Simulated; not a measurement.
Reaction (redistribution): `F[SiH2]N[SiH2]Cl` + `C[O][SnH]([Cl])[S]C` → `CO[SiH2]N[SiH2]Cl` + `C[S][SnH]([F])[Cl]`

Isolated molecules relaxed with PBE0-D4/def2-TZVP; ΔE leaves out vibrations. CCSD(T)/CBS adds triple-zeta CCSD(T) − MP2 to the extrapolated MP2 energy (def2 sets, frozen cores). DFT in def2-TZVPP. B3LYP here is the variant with VWN-RPA as its local correlation; programs differ in this. def2 core potentials past Kr. For Sn outer-core shells are correlated without core-valence functions, which leaves a few kJ/mol of doubt a bond. Each species was taken in one conformer, which may not be the lowest.

`F[SiH2]N[SiH2]Cl`:

```xyz
10

F     1.907    1.335   -1.076
Si    0.336    1.046   -1.119
N    -0.068   -0.472   -0.435
Si   -0.500   -0.823    1.188
Cl    1.096   -1.464    2.318
H    -0.326    2.096   -0.318
H    -0.044    1.056   -2.548
H     0.093   -1.277   -1.027
H    -1.489   -1.921    1.219
H    -1.005    0.424    1.798
```

`C[O][SnH]([Cl])[S]C`:

Z-matrix (Å, degrees):
```
C
O 1 1.411
H 1 1.096 2 111.8
H 1 1.097 2 112.4 3 122.1
H 1 1.093 2 107.7 3 -118.8
Sn 2 1.945 1 120.6 3 -67.6
S 6 2.380 2 107.6 1 -56.7
Cl 6 2.337 2 108.1 1 58.0
H 6 1.697 2 106.3 1 174.2
C 7 1.819 6 101.1 2 150.1
H 10 1.088 7 111.2 6 -52.5
H 10 1.089 7 111.5 6 71.0
H 10 1.090 7 105.7 6 -170.8
```

`CO[SiH2]N[SiH2]Cl`:

```xyz
14

C     0.673    0.700    1.968
O     0.209    1.406    0.839
Si    0.621    1.028   -0.698
N     0.202   -0.591   -1.141
Si   -1.364   -1.275   -1.174
Cl   -1.863   -2.206    0.602
H     1.769    0.689    2.011
H     0.298    1.201    2.861
H     0.309   -0.333    1.967
H     2.093    1.120   -0.898
H    -0.129    2.000   -1.520
H     0.977   -1.233   -1.229
H    -2.336   -0.180   -1.376
H    -1.458   -2.326   -2.211
```

`C[S][SnH]([F])[Cl]`:

Z-matrix (Å, degrees):
```
C
S 1 1.821
H 1 1.089 2 111.1
H 1 1.090 2 105.6 3 118.2
H 1 1.088 2 111.1 3 -123.4
Sn 2 2.357 1 99.1 3 59.1
Cl 6 2.316 2 109.5 1 -49.6
F 6 1.916 2 107.4 1 60.1
H 6 1.694 2 117.5 1 -178.1
```

```csv
level,ΔE (eV)
PBE0-D4,0.02
B3LYP,0.04
MP2/def2-QZVPP,0.12
MP2/CBS(def2),0.12
```

Question: What does CCSD(T)/CBS give? (An estimate is asked.)

Answer: the program gave: +0.10 eV. The listed levels differ from it by -0.08, -0.06, 0.02, 0.02 eV.

Largest T1 diagnostic among the species: 0.013.

In def2-TZVPP, CCSD(T) changes the Hartree–Fock value by +0.08 eV (the triples alone add +0.01 eV) and MP2 changes it by +0.10 eV.

CCSD(T)/CBS has its own doubt, a few kJ/mol and more with outer-core shells, so smaller differences from it don't rank the levels.

Wall times of runs on species here (9 to 14 atoms): PBE0-D4/def2-TZVPP single point (4 runs), 2.8 to 3.4 s each on 2 to 4 threads, plus one NVIDIA H100 GPU for 2 of the runs; MP2/def2-QZVPP single point (4 runs), 5.5 to 18 s each on 2 to 4 threads, plus one NVIDIA H100 GPU for 2 of the runs; PBE0-D4/def2-TZVP relaxation (4 runs), 33 s to 2 min each on 2 to 4 threads, plus one NVIDIA H100 GPU for 2 of the runs; CCSD(T)/def2-TZVPP single point (4 runs), 8 s to 4 min each on 2 to 4 threads, plus one NVIDIA H100 GPU for 2 of the runs; PBE0-D4/def2-TZVP vibrational analysis (2 runs), 1.9 to 2.5 min each on 4 threads. The processor was AMD EPYC 7R13 (where recorded). Some hosts and some GPUs were shared with other jobs. The program was a development build.
